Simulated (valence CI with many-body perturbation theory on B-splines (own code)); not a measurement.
Values are calculated unless marked as measured or tabulated.
# Mt⁵⁸⁺: magnetic and hyperfine properties of the levels

Level of theory: relativistic CI+MBPT: five valence electrons over a frozen Dirac-Fock core [Kr] 4d10, radial functions for each j: 7 s, 7 p, 7 d, 7 f, 4 g, 2 h, with the one-electron correlation potential Σ1, the two-electron term Σ2, the three-electron term Σ3, Breit, model QED; selected CI, second order for the rest, scaled by the run's own slope (own B-spline code, finite nucleus).

The last digits are not significant, and no measured levels were compared; by estimate large intervals hold to a few tenths of a per cent, small ones and those within an open d or f shell to about a per cent. Among the levels kept, up to 960 cm⁻¹ of a level comes from second order outside the variational space, and about a tenth of that is noise between levels of different J, which matters for small intervals. Only levels of the ground parity were solved; by the run's estimate the other parity begins above the list, which can be wrong where configurations are misplaced. The start configuration was taken from a lighter ion of the sequence.

A/g_I is the dipole constant over the nuclear g factor μ/I (μ in nuclear magnetons, uniformly magnetised nucleus), B/Q the quadrupole constant per barn. Both hold the static response of the core; the bare values leave it out. Large factors of s and p1/2 electrons are usually good to 5 to 10 %; those of open d and f shells near neutrality can be off by tens of per cent, and small factors of p3/2, d and f electrons come from cancelling terms and can be off by a factor of two or in sign, in half-filled shells by more. B is blank for J = 1/2, where it vanishes, and for nearly pure S terms. Energies count from the lowest level.

Levels are named by their leading jj configuration (3d3/2^4 stands for four electrons in 3d with j = 3/2), which in mixed levels can hold well under half, so a name can repeat and another be missing. Letters in brackets count levels of one name in rising energy.

```
                       Level  E (eV)      g  A/g_I (MHz)  A/g_I bare  B/Q (MHz/b)  B/Q bare
             (4f5/2^5) J=5/2   0.000  0.779        26500       25800       -28100    -25400
   (4f5/2^4 4f7/2) J=7/2 [a]  32.034  0.986        18000       18300       -23300    -21100
   (4f5/2^4 4f7/2) J=5/2 [a]  33.724  0.908        21700       21700       -16800    -14900
   (4f5/2^4 4f7/2) J=3/2 [a]  34.780  0.829        26000       25900        -8570     -7450
       (4f5/2^4 4f7/2) J=1/2  37.311  0.005        59500       54800                       
      (4f5/2^4 4f7/2) J=15/2  37.858  0.985        19000       19600         7000      5510
   (4f5/2^4 4f7/2) J=9/2 [a]  39.390  0.999        18100       18700        -8580     -7960
  (4f5/2^4 4f7/2) J=11/2 [a]  40.992  0.991        18700       19300         88.8      -223
      (4f5/2^4 4f7/2) J=13/2  41.791  0.982        19100       19700         -856     -1240
   (4f5/2^4 4f7/2) J=7/2 [b]  44.327  1.038        16700       17500         2230      1930
   (4f5/2^4 4f7/2) J=9/2 [b]  47.491  1.043        16900       17800        19300     17100
   (4f5/2^4 4f7/2) J=5/2 [b]  49.693  1.199        10600       12400         5650      4850
  (4f5/2^4 4f7/2) J=11/2 [b]  51.440  1.067        16400       17500        37900     33600
   (4f5/2^4 4f7/2) J=3/2 [b]  52.413  1.444         -232        2780        16500     14600
   (4f5/2^4 4f7/2) J=7/2 [c]  65.646  1.211        10500       12500        42300     37500
 (4f5/2^3 4f7/2^2) J=9/2 [a]  68.034  1.048        15000       15600       -18800    -17000
 (4f5/2^3 4f7/2^2) J=5/2 [a]  69.640  0.919        21600       21800       -18400    -16400
(4f5/2^3 4f7/2^2) J=15/2 [a]  70.659  1.046        16600       17500        -3450     -3660
 (4f5/2^3 4f7/2^2) J=7/2 [a]  70.877  1.075        13700       14400         -759      -672
 (4f5/2^3 4f7/2^2) J=3/2 [a]  71.336  0.779        26700       26000          526       330
(4f5/2^3 4f7/2^2) J=11/2 [a]  71.508  1.046        15900       16600       -12300    -11200
 (4f5/2^3 4f7/2^2) J=1/2 [a]  71.693  0.167        57200       54200                       
(4f5/2^3 4f7/2^2) J=13/2 [a]  72.447  1.043        16400       17300        -8520     -7920
(4f5/2^3 4f7/2^2) J=17/2 [a]  72.776  1.015        17400       18100        17100     14900
 (4f5/2^3 4f7/2^2) J=5/2 [b]  74.377  1.170         9900       11200         1200      1180
 (4f5/2^3 4f7/2^2) J=7/2 [b]  75.577  0.972        19900       20500        -2000     -1820
 (4f5/2^3 4f7/2^2) J=9/2 [b]  75.985  1.077        14700       15700        15300     13500
(4f5/2^3 4f7/2^2) J=15/2 [b]  76.842  1.002        17900       18500         3480      3060
    (4f5/2^3 4f7/2^2) J=21/2  76.981  1.022        17500       18300        35800     31500
    (4f5/2^3 4f7/2^2) J=19/2  77.075  1.021        17400       18100        27000     23700
 (4f5/2^3 4f7/2^2) J=3/2 [b]  77.245  1.601        -9900       -6720        11100      9790
 (4f5/2^3 4f7/2^2) J=9/2 [c]  77.555  1.034        16800       17600         -276      -314
(4f5/2^3 4f7/2^2) J=17/2 [b]  77.949  0.994        18600       19200         -279      -231
(4f5/2^3 4f7/2^2) J=11/2 [b]  78.157  0.998        18500       19200         -949      -942
(4f5/2^3 4f7/2^2) J=13/2 [b]  78.216  0.998        18800       19500         1020       832
(4f5/2^3 4f7/2^2) J=13/2 [c]  79.154  1.008        17600       18200          208       206
 (4f5/2^3 4f7/2^2) J=9/2 [d]  80.375  1.037        17100       18000         2430      2040
(4f5/2^3 4f7/2^2) J=11/2 [c]  80.445  1.127        12800       14100        30200     26700
 (4f5/2^3 4f7/2^2) J=5/2 [c]  81.242  0.850        24700       24600        13500     11900
(4f5/2^3 4f7/2^2) J=15/2 [c]  82.426  1.059        15800       16800        10100      8510
```

The calculation behind this took 6 min (wall time) on one thread of Intel Xeon at 2.3 GHz. The host was shared with other jobs.
